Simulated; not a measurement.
Program: an electronic-structure code. Geometries: PBE0-D4/def2-TZVP. ΔE: electronic, gas phase. CCSD(T)/CBS is the MP2 limit (def2-TZVPP, def2-QZVPP) plus CCSD(T) − MP2 in def2-TZVPP, frozen cores. DFT in def2-TZVPP. One conformer a species, not always the lowest.

Consider the formal exchange of groups at the Si–C bond: `N[SiH](F)CCl` + `CBOCC` → `CBO[SiH](N)F` + `CCCCl`.

```
  level  ΔE (kJ/mol)
ωB97M-V       -155.9
 B2PLYP       -158.9
```

Question: What does CCSD(T)/CBS give? (Estimate.)

Answer: The calculation gave: -161.5 kJ/mol. The listed levels differ from it by 5.6, 2.6 kJ/mol.

Largest T1 diagnostic among the species: 0.012.

In def2-TZVPP, CCSD(T) changes the Hartree–Fock value by +11.4 kJ/mol (the triples alone add +2.3 kJ/mol) and MP2 changes it by +4.6 kJ/mol. From PBE to PBE0 (25 % exact exchange), in def2-TZVPP and without D4, ΔE moves by −8.9 kJ/mol.

CCSD(T)/CBS has its own doubt, a few kJ/mol and more with outer-core shells, so smaller differences from it don't rank the levels.

Wall-clock times of runs on species here: CCSD(T)/def2-TZVPP single point (4 runs), 4.2 s to 7.6 min each. They ran on 2 to 4 threads of AMD EPYC 7R13 or Arm Neoverse V1 (where recorded), plus one NVIDIA H100 GPU for one of the runs. Some shared hosts and GPUs; development build.
